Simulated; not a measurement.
The numbers below are computed, except where a source is named.
Tm IV, configuration [Xe] 4f12 (the NIST ground configuration). Level of theory: scalar-relativistic Kohn-Sham, exchange-only r2SCAN, spin-unpolarised, spherical densities, finite nucleus; meta-GGA in the generalised Kohn-Sham scheme; Fermi nuclear charge, rms radius 5.2256 fm (a radial shooting solver on a logarithmic mesh with Libxc functionals).

Local quantities along the radius. ELF = 1/(1 + alpha^2) is the electron localisation function; alpha = (tau - tau_W)/tau_unif compares the Pauli kinetic energy density with that of the uniform gas; -r V(r) is the screened charge that the Kohn-Sham potential presents (atomic units). tau is taken from the large components.

r (bohr)	ELF	alpha	-r V(r)
0.001456	0.999	0.02531	68.46
0.001911	0.999	0.02749	68.28
0.002528	0.999	0.03112	68.03
0.003345	0.999	0.03698	67.69
0.004426	0.998	0.04672	67.26
0.00581	0.996	0.06305	66.71
0.007688	0.991	0.09423	65.98
0.01017	0.976	0.1578	65.06
0.01335	0.921	0.2933	63.94
0.01767	0.731	0.6060	62.44
0.02337	0.428	1.156	60.49
0.03068	0.332	1.419	58.40
0.04059	0.509	0.9824	55.75
0.05371	0.719	0.6246	52.63
0.07107	0.700	0.6539	48.90
0.09328	0.435	1.141	44.69
0.1234	0.378	1.284	39.99
0.1633	0.667	0.7068	35.19
0.2143	0.701	0.6536	30.08
0.2836	0.299	1.531	24.63
0.3753	0.416	1.185	19.68
0.4926	0.712	0.6358	15.17
0.6517	0.587	0.8393	11.00
0.8623	0.338	1.400	7.909
1.141	0.468	1.066	6.048
1.498	0.613	0.7937	4.824
1.982	0.436	1.138	3.853
2.622	0.088	3.211	3.258
3.441	0.003	17.23	3.185
4.553	0.000	207.3	3.057

On this mesh the ELF has minima near r = 0.031, 0.11, 0.32, 0.86 bohr, which separate the shells, and maxima near 0.062 (0.74), 0.19 (0.73), 0.49 (0.71), 1.5 (0.61).

The calculation behind this took 0.16 s on one thread of Arm Neoverse N1. The host was shared, so the time is rough.
